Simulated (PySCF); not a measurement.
Members of the series CXY, Y = silyl; each row names its spin state. Gas-phase values, no solvent. One relaxed conformer stands for each flexible species; it need not be the lowest. Strings in code marks are SMILES.

These are PBE0-D3(BJ)/def2-TZVP (PySCF 2.14.0) values and carry that method's errors. All candidates: neutral, multiplicity 3. 

The highest occupied spin orbital is -7.03 eV and the dipole moment is 3.42 D.

Q: Identify which member has these values.
A. `C#C[C][SiH3]` (lower triplet)
B. `N#C[C][SiH3]` (lower triplet)
C. `[C-]#[N+][C][SiH3]` (lower triplet)

A: C, `[C-]#[N+][C][SiH3]` (lower triplet). The others give `N#C[C][SiH3]` (lower triplet): -7.88 eV, 3.40 D; `C#C[C][SiH3]` (lower triplet): -6.63 eV, 0.65 D
